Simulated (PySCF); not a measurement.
AlClH₄O, neutral, multiplicity 1. Atoms are numbered in the order given.

```xyz
7

Al     0.9492    -0.2303     0.0035
H      1.5079    -0.8230     1.3781
H      1.8647     0.0465    -1.2643
Cl    -1.1157    -0.7302    -0.4502
O      0.4101     1.6110     0.6694
H     -0.5585     1.6078     0.5058
H      0.5315     1.6877     1.6345
```

Geometry optimised at PBE-D3(BJ)/def2-TZVP.

All values below come from r2SCAN/def2-TZVPD (PySCF).

Mulliken values depend strongly on the basis, most of all with diffuse functions as here. ESP charges are fitted to the potential on shells at 1.4 to 2.0 van der Waals radii. Atomic charges (e):

```
atom  Mulliken    IAO  ESP fit
----  --------  -----  -------
Al1       0.49   0.73     0.69
H2       -0.18  -0.25    -0.28
H3       -0.16  -0.23    -0.25
Cl4      -0.43  -0.44    -0.37
O5       -0.48  -0.61    -0.53
H6        0.38   0.40     0.35
H7        0.37   0.40     0.39
```
